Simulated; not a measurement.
Species: Cm27+. Configuration: [Xe] 4f14 5d1.

Method: scalar-relativistic Kohn-Sham, PBE, spin-unpolarised, spherical densities, point nucleus; computed with a radial shooting solver on a logarithmic mesh with Libxc functionals.

Energy parts (eV):
part                       energy
total                  -841793.05
kinetic                1012941.68
electron-nucleus      -2100965.27
Hartree                 259328.70
exchange-correlation    -13098.15

Orbitals (lengths in bohr, moments of r in powers of bohr):
orbital  occ.  eigenvalue (eV)       <r^4>
1s          2        -129710.5   1.547e-07
2s          2        -25243.45  0.00002073
2p          6        -20748.11  0.00001983
3s          2        -6989.263   0.0007279
3p          6        -5754.449   0.0008999
3d         10        -4762.223   0.0006971
4s          2        -2333.825     0.01412
4p          6        -1928.833     0.01986
4d         10        -1549.375     0.02404
4f         14        -1158.115     0.02407
5s          2        -1018.967      0.1942
5p          6        -877.2240      0.2827
5d          1        -732.3497      0.4033

The highest occupied level is 5d at -732.35 eV. For comparison, the ionisation energy in NIST's Atomic Spectra Database is 755 eV (theoretical). In exact Kohn-Sham theory the highest level is minus the ionisation energy, but local and semilocal functionals leave it too shallow, through self-interaction and a potential that decays too fast; potentials with the right tail come closer. The density falls to 0.001 e/bohr^3 at r = 1.50 bohr.

Beside tabulated values, note that spin-unpolarised runs miss the spin-polarisation part of the exchange energy of open shells, and scalar-relativistic runs lack spin-orbit coupling.

The run behind this needed 0.2 s of wall time on one thread (processor not recorded).
